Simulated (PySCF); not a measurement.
Species: W(CO)6, C₆O₆W (singlet state).
Structure used (PBE0-D3(BJ)/def2-SVP), in Å, numbered top down from 1:
```xyz
13
C6O6W angstrom
W      0.003   -0.004    0.002
C     -0.016   -0.015    2.074
O     -0.030   -0.021    3.216
C      0.020    0.008   -2.070
O      0.029    0.015   -3.212
C      2.075    0.002    0.020
O      3.217    0.005    0.031
C     -2.069   -0.010   -0.018
O     -3.211   -0.014   -0.031
C      0.002    2.068    0.012
O      0.000    3.210    0.018
C      0.004   -2.077   -0.008
O      0.006   -3.219   -0.012
```

Method used: PBE0-D3(BJ)/def2-SVP geometry optimisation, gas phase, def2 core potentials past Kr in PySCF 2.14.0.

Which atoms are bound to W1, and at what distances?

6 atoms: C10 2.072 Å, C8 2.072 Å, C4 2.072 Å, C2 2.072 Å, C6 2.073 Å, C12 2.073 Å. The nearest atom not counted as bound is O11, at 3.21 Å (others tie with it).

List the angles at W1.

```json
{"angle": "C10–W1–C12", "degrees": "180.0", "distance of the outer atoms (Å)": "4.14"}
{"angle": "C6–W1–C8", "degrees": "180.0", "distance of the outer atoms (Å)": "4.14"}
{"angle": "C2–W1–C4", "degrees": "179.9", "distance of the outer atoms (Å)": "4.14"}
{"angle": "C8–W1–C10", "degrees": "90.1", "distance of the outer atoms (Å)": "2.93"}
{"angle": "C6–W1–C12", "degrees": "90.1", "distance of the outer atoms (Å)": "2.93"}
{"angle": "C4–W1–C12", "degrees": "90.1", "distance of the outer atoms (Å)": "2.93"}
{"angle": "C4–W1–C6", "degrees": "90.0", "distance of the outer atoms (Å)": "2.93"}
{"angle": "C2–W1–C8", "degrees": "90.0", "distance of the outer atoms (Å)": "2.93"}
{"angle": "C2–W1–C10", "degrees": "90.0", "distance of the outer atoms (Å)": "2.93"}
{"angle": "C2–W1–C6", "degrees": "90.0", "distance of the outer atoms (Å)": "2.93"}
{"angle": "C2–W1–C12", "degrees": "90.0", "distance of the outer atoms (Å)": "2.93"}
{"angle": "C4–W1–C10", "degrees": "90.0", "distance of the outer atoms (Å)": "2.93"}
{"angle": "C4–W1–C8", "degrees": "89.9", "distance of the outer atoms (Å)": "2.93"}
{"angle": "C8–W1–C12", "degrees": "89.9", "distance of the outer atoms (Å)": "2.93"}
{"angle": "C6–W1–C10", "degrees": "89.8", "distance of the outer atoms (Å)": "2.93"}
```

What is the shape at W1?

Octahedral: the three widest angles are 180.0°, 180.0° and 179.9°, the others run from 89.8° to 90.1°.

What are the other bond lengths?

C2–O3 and 5 like bonds 1.142 Å.

Give some angles away from the centre.

W1–C2–O3 179.8°.

What are the rotational constants (commonest isotopes, rigid rotor)?

A = 583.5, B = 582.9, C = 582.1 MHz: a spherical top.

Point group: Oh (tolerance 0.08 Å). Charge 0, singlet. PBE0-D3(BJ)/def2-SVP frequencies: not computed here.

On 2 threads of an Intel Xeon 6975P-C, shared host, this took 87 s wall, 3.6 min CPU and 1.1 GiB of memory at its peak. That covers the optimisation of the geometry.
